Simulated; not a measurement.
Computed with an electronic-structure code on PBE0-D4/def2-TZVP structures; ΔE is electronic, products minus reactants. CBS: MP2 limit from def2 TZ/QZ plus the TZ coupled-cluster correction, frozen cores. This one scheme is used for every species. DFT in def2-TZVPP. For As outer-core shells are correlated without core-valence functions, which leaves a few kJ/mol of doubt a bond. Scalar relativity is left out up to krypton. Each species was taken in one conformer, which may not be the lowest.

`C[SiH]([SiH3])BO` + arsine → `C[SiH]([SiH3])[AsH2]` + `BO`  (cleavage of the Si–B bond)

```json
{"level": "r2SCAN-D4", "ΔE (kJ/mol)": "-53.1"}
{"level": "PBE0-D4", "ΔE (kJ/mol)": "-54.1"}
{"level": "r2SCAN", "ΔE (kJ/mol)": "-52.6"}
{"level": "PBE0", "ΔE (kJ/mol)": "-51.4"}
{"level": "MP2/def2-TZVPP", "ΔE (kJ/mol)": "-64.2"}
{"level": "CCSD/def2-TZVPP", "ΔE (kJ/mol)": "-53.8"}
{"level": "CCSD(T)/def2-TZVPP", "ΔE (kJ/mol)": "-54.2"}
{"level": "MP2/CBS(def2)", "ΔE (kJ/mol)": "-67.8"}
```

Problem. What does CCSD(T)/CBS give? (Estimate.)

Solution. The calculation gave: -57.8 kJ/mol. The listed levels differ from it by 4.7, 3.7, 5.2, 6.4, -6.4, 4.0, 3.6, -10.0 kJ/mol.

Largest T1 diagnostic among the species: 0.014.

The D4 term adds −5.0 kJ/mol with B3LYP and −2.6 kJ/mol with PBE0; it sums over pairs of atoms, weighted by their polarisabilities, and B3LYP, whose exchange is more repulsive, gets the larger term. From PBE to PBE0 (25 % exact exchange), in def2-TZVPP and without D4, ΔE moves by −3.8 kJ/mol.

CCSD(T)/CBS has its own doubt, a few kJ/mol and more with outer-core shells, so smaller differences from it don't rank the levels.

B3LYP here is the variant with VWN-RPA as its local correlation; programs differ in this.

Wall-clock times of runs on species here (4 to 14 atoms): PBE0-D4/def2-TZVPP single point (4 runs), 0.35 to 4.2 s each; r2SCAN-D4/def2-TZVPP single point (4 runs), 0.65 to 5.5 s each; PBE0-D4/def2-TZVP relaxation (4 runs), 1.4 to 38 s each; PBE0-D4/def2-TZVP vibrational analysis (3 runs), 4.7 s to 2.1 min each; CCSD(T)/def2-TZVPP single point (4 runs), 0.95 s to 4.5 min each. They ran on 2 to 4 threads of Arm Neoverse V2 or Intel Xeon 6975P-C (where recorded). Some hosts were shared with other jobs. The program was a development build.
